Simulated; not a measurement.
Reactions of `[OH][AlH][C]#CS`.

Program: an electronic-structure code. Geometries: PBE0-D4/def2-TZVP. ΔE: electronic, gas phase. CBS: MP2 limit from def2 TZ/QZ plus the TZ coupled-cluster correction, frozen cores. This one scheme is used for every species. DFT in def2-TZVPP. B3LYP here is the variant with VWN-RPA as its local correlation; programs differ in this. Scalar relativity is left out up to krypton. One conformer a species, not always the lowest. Close contacts that the SMILES don't draw, and that count in the energies: F···Al 2.04 Å in `[OH][AlH][S]BF`.

```
                                                           reaction  CCSD(T)/CBS(def2) (kJ/mol)
                `[OH][AlH][C]#CS` + NH₃ → `[NH2][AlH][OH]` + `C#CS`                         -19
              `[OH][AlH][C]#CS` + `FBS` → `[OH][AlH][S]BF` + `C#CS`                           ?
               `[OH][AlH][C]#CS` + `CNC` → `CNCC#CS` + `[OH][AlH2]`                           ?
                 `[OH][AlH][C]#CS` + H₂S → `[OH][AlH][SH]` + `C#CS`                         -42
`[OH][AlH][C]#CS` + `O[CH2][Zn][F]` → `[OH][AlH][Zn][F]` + `OCC#CS`                          10
       `[OH][AlH][C]#CS` + `CC(N)F` → `N[CH](F)[AlH][OH]` + `CC#CS`                         104
```

Problem. Fill in the missing values. (Best estimate.)

Solution. The calculation gave: `[OH][AlH][C]#CS` + `FBS` → `[OH][AlH][S]BF` + `C#CS`: -55.8 kJ/mol; `[OH][AlH][C]#CS` + `CNC` → `CNCC#CS` + `[OH][AlH2]`: +95.9 kJ/mol.

Largest T1 diagnostic: 0.016, for `[OH][AlH][Zn][F]`.

Wall-clock times of runs on species here (3 to 13 atoms): PBE0-D4/def2-TZVPP single point (17 runs), 0.25 to 4.5 s each; PBE0-D4/def2-TZVP relaxation (17 runs), 0.6 to 62 s each; CCSD(T)/def2-TZVPP single point (15 runs), 0.3 s to 5 min each; PBE0-D4/def2-TZVP vibrational analysis (16 runs), 2.9 s to 2.9 min each. They ran on 2 to 4 threads of various AMD EPYC and Arm Neoverse processors (where recorded). Some hosts were shared with other jobs. The program was a development build.
